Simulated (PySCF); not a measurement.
Choosing a molecule for a target property.

All species are isolated and taken at one optimised geometry, non-relativistic unless stated; the electronic structure was computed with PySCF and density fitting.

The conformers computed, where there is a choice (atom-mapped SMILES and torsion angles):
- `[F:1][CH2:2][CH2:3][C:4]([SiH3:5])([SiH3:6])[CH2:7][F:8]`: F1–C2–C3–C4 71°, C2–C3–C4–Si5 -171°, C3–C4–C7–F8 63°
- `[CH2:1]=[N:2][SiH2:3][Si@@H:4]([C:5]#[C:6][CH3:7])[O:8][CH3:9]`: C1–N2–Si3–Si4 -114°, N2–Si3–Si4–C5 72°, Si3–Si4–O8–C9 -176°
- `[CH2:1]=[N:2]/[C:3](=[CH:4]/[C:5]#[N:6])[O:7][CH3:8]`: C1–N2–C3–C4 -44°, N2–C3–O7–C8 -5°

(1) Wanted: dipole moment above 5 D (PBE0/pcSseg-1) and HOMO–LUMO gap below 8 eV (PBE0/pcSseg-1), at GFN2-xTB geometries. Which candidate meets both?
A. `Fc1cc(F)c(F)c(F)c1F`
B. `CO[Si@@H]([SiH2]N=C)C#CC`
C. `FCCC([SiH3])([SiH3])CF`
D. `C=N/C(=C/C#N)OC`

Answers

(1) D. Computed values:
```
                 species  dipole moment  HOMO–LUMO gap
  FCCC([SiH3])([SiH3])CF         0.71 D        8.76 eV
     Fc1cc(F)c(F)c(F)c1F         1.38 D        6.65 eV
CO[Si@@H]([SiH2]N=C)C#CC         2.91 D        6.08 eV
         C=N/C(=C/C#N)OC         6.77 D        4.59 eV
```

Time and hardware: 4 timed runs behind this (PBE0/pcSseg-1 NMR shielding; inputs of 12 to 20 atoms) took 29 to 50 s of wall time each, on one thread of AMD EPYC 9R45 or Arm Neoverse V1 (where recorded). Some hosts were shared with other jobs.
